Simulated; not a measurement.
Consider the redistribution: `CC[O][GaH][F]` + `[GaH2][SnH3]` → `[F][GaH][GaH2]` + `CC[O][SnH3]`.

Computed with an electronic-structure code on PBE0-D4/def2-TZVP structures; ΔE is electronic, products minus reactants. CBS: MP2 limit from def2 TZ/QZ plus the TZ coupled-cluster correction, frozen cores. Functionals use def2-TZVPP. Elements past krypton have def2 core potentials. For Ga, Sn outer-core shells are correlated without core-valence functions, which leaves a few kJ/mol of doubt a bond. Scalar relativity is left out up to krypton. Each species was taken in one conformer, which may not be the lowest.

`CC[O][GaH][F]`:

```xyz
11

C     0.912   -0.070   -1.106
C    -0.365   -0.683   -0.580
O    -1.178    0.270    0.080
Ga   -0.851    0.852    1.714
F     0.515    0.057    2.484
H     1.487   -0.806   -1.675
H     1.541    0.279   -0.282
H     0.690    0.775   -1.761
H    -0.127   -1.523    0.084
H    -0.961   -1.082   -1.408
H    -1.662    1.931    2.452
```

`[GaH2][SnH3]`:

Cartesian coordinates in Å:
```
Ga -0.804 -1.140 0.658
Sn 0.541 0.806 -0.465
H -0.523 -1.528 2.156
H -1.885 -1.948 -0.148
H -0.184 1.394 -1.898
H 0.743 2.142 0.585
H 2.113 0.275 -0.888
```

`[F][GaH][GaH2]`:

Cartesian coordinates in Å:
```
F 0.781 -1.587 1.640
Ga -0.491 -0.930 0.593
Ga 0.331 0.997 -0.712
H -1.833 -1.734 0.752
H 0.989 0.793 -2.126
H 0.223 2.460 -0.147
```

`CC[O][SnH3]`:

Z-matrix (Å, degrees):
```
C
C 1 1.511
H 1 1.092 2 110.3
H 1 1.093 2 110.7 3 120.2
H 1 1.092 2 110.3 3 -119.5
O 2 1.408 1 109.1 3 59.7
H 2 1.102 1 109.5 3 -61.9
H 2 1.102 1 109.5 3 -178.6
Sn 6 1.967 2 118.9 1 179.9
H 9 1.709 6 107.5 2 -60.2
H 9 1.709 6 107.5 2 59.2
H 9 1.699 6 103.9 2 179.5
```

```json
{"level": "LDA (SPW92)", "ΔE (kJ/mol)": "70.3", "difference from CCSD(T)/CBS": "8.6"}
{"level": "B97M-V", "ΔE (kJ/mol)": "52.7", "difference from CCSD(T)/CBS": "-9.0"}
{"level": "PBE0-D4", "ΔE (kJ/mol)": "63.2", "difference from CCSD(T)/CBS": "1.5"}
{"level": "r2SCAN0-D4", "ΔE (kJ/mol)": "68.1", "difference from CCSD(T)/CBS": "6.4"}
{"level": "B2PLYP", "ΔE (kJ/mol)": "63.5", "difference from CCSD(T)/CBS": "1.8"}
{"level": "r2SCANh", "ΔE (kJ/mol)": "65.7", "difference from CCSD(T)/CBS": "4.0"}
{"level": "r2SCAN0", "ΔE (kJ/mol)": "67.8", "difference from CCSD(T)/CBS": "6.1"}
{"level": "CAM-B3LYP", "ΔE (kJ/mol)": "60.9", "difference from CCSD(T)/CBS": "-0.8"}
{"level": "MP2/def2-SVP", "ΔE (kJ/mol)": "80.4", "difference from CCSD(T)/CBS": "18.7"}
{"level": "CCSD/def2-SVP", "ΔE (kJ/mol)": "79.0", "difference from CCSD(T)/CBS": "17.3"}
{"level": "CCSD(T)/def2-SVP", "ΔE (kJ/mol)": "79.3", "difference from CCSD(T)/CBS": "17.6"}
{"level": "HF/def2-TZVPP", "ΔE (kJ/mol)": "63.4", "difference from CCSD(T)/CBS": "1.7"}
{"level": "CCSD(T)/def2-TZVPP", "ΔE (kJ/mol)": "68.3", "difference from CCSD(T)/CBS": "6.6"}
{"level": "MP2/def2-QZVPP", "ΔE (kJ/mol)": "69.0", "difference from CCSD(T)/CBS": "7.3"}
{"level": "SCS-MP2/def2-QZVPP", "ΔE (kJ/mol)": "64.4", "difference from CCSD(T)/CBS": "2.7"}
{"level": "CCSD/CBS(def2)", "ΔE (kJ/mol)": "61.7", "difference from CCSD(T)/CBS": "0.0"}
{"level": "CCSD(T)/CBS", "ΔE (kJ/mol)": "61.7", "difference from CCSD(T)/CBS": "0"}
```

Largest T1 diagnostic among the species: 0.014.

Leaving LDA and LC-ωPBE aside and taking each functional with its dispersion term where it has one, the values, not all of them listed here, spread over 16.6 kJ/mol, from B97M-V to PBE-QIDH. LDA lies +12.6 kJ/mol from PBE without D4. From r2SCAN to r2SCAN0 (25 % exact exchange), in def2-TZVPP and without D4, ΔE moves by +3.6 kJ/mol.

CCSD(T)/CBS has its own doubt, a few kJ/mol and more with outer-core shells, so smaller differences from it don't rank the levels.

Wall-clock times of runs on species here (6 to 12 atoms): LC-wPBE/def2-TZVPP single point (4 runs), 2 to 3.2 s each; r2SCAN0-D4/def2-TZVPP single point (4 runs), 4.3 to 6 s each; CCSD(T)/def2-SVP single point (4 runs), 3.2 to 12 s each; PBE0-D4/def2-TZVP relaxation (4 runs), 14 s to 2 min each; MP2/def2-QZVPP single point (4 runs), 13 to 33 s each; CCSD(T)/def2-TZVPP single point (4 runs), 48 s to 5.2 min each. They ran on 2 to 4 threads of Arm Neoverse V1 or Arm Neoverse V2. The hosts were shared with other jobs. The program was a development build.
